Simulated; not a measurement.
Reaction (redistribution): `O[SiH2][SiH2][ZnH]` + `C=CO[SiH2]F` → `C=C[SiH2][SiH2]O` + `F[SiH2][O][ZnH]`

Computed with an electronic-structure code on PBE0-D4/def2-TZVP structures; ΔE is electronic, products minus reactants. CBS: MP2 limit from def2 TZ/QZ plus the TZ coupled-cluster correction, frozen cores. Functionals use def2-TZVPP. B3LYP here is the variant with VWN-RPA as its local correlation; programs differ in this. Scalar relativity is left out up to krypton. One conformer a species, not always the lowest.

```csv
level,ΔE (kJ/mol)
B3LYP,-107.9
HF/def2-QZVPP,-132.9
```

Question: What does CCSD(T)/CBS give? (An estimate is asked.)

Answer: Computed: -125.5 kJ/mol. The listed levels differ from it by 17.6, -7.4 kJ/mol.

Largest T1 diagnostic among the species: 0.015.

From PBE to PBE0 (25 % exact exchange), in def2-TZVPP and without D4, ΔE moves by −7.4 kJ/mol.

CCSD(T)/CBS has its own doubt, a few kJ/mol, so smaller differences from it don't rank the levels.

Wall-clock times of runs on species here: PBE0-D4/def2-TZVP vibrational analysis (2 runs), 86 s to 3 min each. They ran on 2 to 4 threads of AMD EPYC 9B14 or Arm Neoverse V1. Shared hosts; development build.
